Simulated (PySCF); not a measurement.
PySCF input:

```python
from pyscf import gto, scf, dft

mol = gto.M(
    atom='''
    C    -0.00000000   -0.00000000    0.00000000
    H     1.07877132    0.00818296    0.01706258
    H    -0.54598586    0.92977198   -0.03910430
    H    -0.53278545   -0.93795494    0.02204172
    ''',
    basis='def2-tzvpd',
    charge=0,
    spin=1,
    verbose=4,
)

mf = dft.UKS(mol, xc='pw6b95').density_fit(auxbasis='def2-universal-jkfit')
mf.grids.level = 3
mf.conv_tol = 1e-9
mf.max_cycle = 100
mf.max_memory = 1500
mf.kernel()
if not mf.converged:
    mf = mf.newton()
    mf.kernel(mf.make_rdm1())
for _ in range(2):
    mo, _, stable, _ = mf.stability(return_status=True)
    if stable:
        break
    mf.kernel(mf.make_rdm1(mo, mf.mo_occ))
mf.analyze()
```

Task: What final total energy does it print?

Result: -39.89984 Eh (PW6B95/def2-TZVPD).
